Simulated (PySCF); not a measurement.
These compounds are isomers of formula C₆H₉NO.

A. `C=CC(C=C)NC=O`
B. SMILES CNc1ccoc1C
C. SMILES C[C@]1(NC=O)[C@@H]2C[C@@H]21
D. SMILES C=C/C=C/NC(C)=O

Spectrum 1. ¹H NMR (500 MHz, computed): δ 8.18 (d, 1H), 5.85 (m, 2H), 5.63 (m, 2H), 5.40 (m, 2H), 5.39 (m, 1H), 4.48 (br, 1H). ¹³C{¹H} NMR (computed): δ 158.6 (CH), 146.2 (CH), 123.5 (CH2), 57.9 (CH).

Spectrum 2. ¹H NMR (500 MHz, computed): δ 8.14 (d, 1H), 4.27 (br, 1H), 2.39 (m, 2H), 1.48 (m, 1H), 0.96 (s, 3H), 0.69 (m, 1H). ¹³C{¹H} NMR (computed): δ 160.9 (CH), 61.1 (C), 23.8 (CH2), 13.7 (CH3), 9.9 (CH).

Spectrum 3. ¹H NMR (500 MHz, computed): δ 7.31 (m, 1H), 6.55 (m, 1H), 6.12 (br, 1H), 5.65 (m, 1H), 5.30 (m, 1H), 5.20 (m, 1H), 1.96 (s, 3H). ¹³C{¹H} NMR (computed): δ 166.8 (C), 143.0 (CH), 133.9 (CH), 119.2 (CH2), 116.5 (CH), 24.5 (CH3).

Spectrum 4. ¹H NMR (500 MHz, computed): δ 7.19 (m, 1H), 6.30 (m, 1H), 2.96 (s, 3H), 2.33 (s, 3H), 1.93 (br s, 1H). ¹³C{¹H} NMR (computed): δ 143.2 (CH), 140.0 (C), 134.9 (C), 107.2 (CH), 35.2 (CH3), 12.9 (CH3).

PySCF calculation with σ from GIAO-PBE0/pcSseg-1 and geometry: GFN2-xTB; no relativistic terms, one computed conformer, no solvent, rapidly exchanging positions averaged.

Chemical shifts δ = σref − σ; ¹H (σ = 31.72 ppm), ¹³C (σ = 186.93 ppm) against TMS, all at this level. Where no couplings were computed, multiplicities follow the n + 1 count of equivalent neighbours, and m marks all less simple cases (inequivalent or close neighbours, rings, F or P nearby). Acid and N–H amide carbonyl carbons lie up to 10 ppm further downfield in solution (hydrogen bonding). Shifts are as computed. Against solution values, carbons near 30 ppm lie about +3 ppm off and those near 130 ppm about +5 ppm. Of 1211 compounds with measured shifts, 218 miss one by over three times the rms of a fit or turn the order of signals round; such compounds aren't used in these exercises. OH and NH positions are gas-phase values without hydrogen bonding to other molecules.

**Question.** Match each spectrum to its structure.

**Answer.** 1–A, 2–C, 3–D, 4–B.

- Spectrum 1 (A): 4 ¹³C signals; δC 158.6 is an amide carbonyl carbon; δC 146.2 is an alkene CH.
- Spectrum 2 (C): 5 ¹³C signals; δC 160.9 is an amide carbonyl carbon; δC 61.1 is a three-membered-ring carbon.
- Spectrum 3 (D): 6 ¹³C signals; δC 166.8 is an amide carbonyl carbon; δC 143.0 is an alkene CH.
- Spectrum 4 (B): 6 ¹³C signals; δC 140.0 is an aromatic carbon bearing nitrogen; δC 107.2 is an aromatic CH.

Cost: 4 timed runs behind this (PBE0/pcSseg-1 NMR shielding; inputs of 17 atoms) took 22 to 52 s of wall time each, on one thread of Arm Neoverse N1 or Arm Neoverse V2 (where recorded). Some hosts were shared with other jobs.
